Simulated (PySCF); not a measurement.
All of these have the formula C4H7NS2Si. Computed with TDDFT wB97X-D/def2-SVPD, vertical, gas phase, core orbitals frozen in the response in PySCF. Geometries: GFN2-xTB; one conformer of each isolated species. Triplets are in the Tamm–Dancoff approximation. 'Strongest' means the level of largest summed f among the lowest 8 singlets; it needn't be the same kind of state in each.

**Question.** Rank by computed lowest singlet excitation energy, lowest first.
A. `CSS/C=C\[SiH2]C#N`
B. `[Si@H]1(SC[C@@H](S1)C#N)C`
C. `Nc1ccsc1S[SiH3]`
D. `[SiH3]CSc1ccsn1`

**Answer.** A (4.53 eV), C (4.83 eV), D (4.99 eV), B (5.21 eV).

```csv
SMILES,S1 (eV),LUMO (eV),α (au),gap (eV),strongest (eV),S1 mainly
CSS/C=C\[SiH2]C#N,4.53,0.19,116.8,9.02,5.39,H→L (81%)
Nc1ccsc1S[SiH3],4.83,1.09,119.6,8.77,4.83,H→L (94%)
[SiH3]CSc1ccsn1,4.99,0.72,120.0,8.88,6.60,H→L (96%)
C[Si@@H]1SC[C@H](C#N)S1,5.21,0.75,109.6,9.88,6.93,H-1→L (90%)
```

H and L stand for HOMO and LUMO.

Mean S1 by what the SMILES shows (count): an aromatic ring 4.91 eV (2); a double or triple bond but no aromatic ring 4.87 eV (2).

- `CSS/C=C\[SiH2]C#N`: Löwdin shares by element: HOMO sulfur 63%, carbon 22% or more; LUMO carbon 40% or more, sulfur 30% (atoms not listed hold the other 30%).
- `Nc1ccsc1S[SiH3]`: Löwdin shares by element: HOMO carbon 38% or more, nitrogen 22%, sulfur 12% or more (atoms not listed hold the other 29%); LUMO carbon 46% or more, sulfur 16% or more (atoms not listed hold the other 38%).
- `[SiH3]CSc1ccsn1`: Löwdin shares by element: HOMO sulfur 64%, carbon 9% or more, nitrogen 8% (atoms not listed hold the other 19%); LUMO carbon 38% or more, sulfur 22% or more, nitrogen 18% (atoms not listed hold the other 23%).
- `C[Si@@H]1SC[C@H](C#N)S1`: Löwdin shares by element: HOMO sulfur 68% or more, carbon 9% or more, silicon 8%; LUMO sulfur 50%, silicon 14%, carbon 12% or more (atoms not listed hold the other 24%).

Time and hardware: 4 timed runs behind this (TDDFT wB97X-D/def2-SVPD; inputs of 15 atoms) needed 2.2 to 3.7 min of wall time each, on one thread of Intel Xeon at 2.5 GHz. The hosts were shared, so the times are rough.
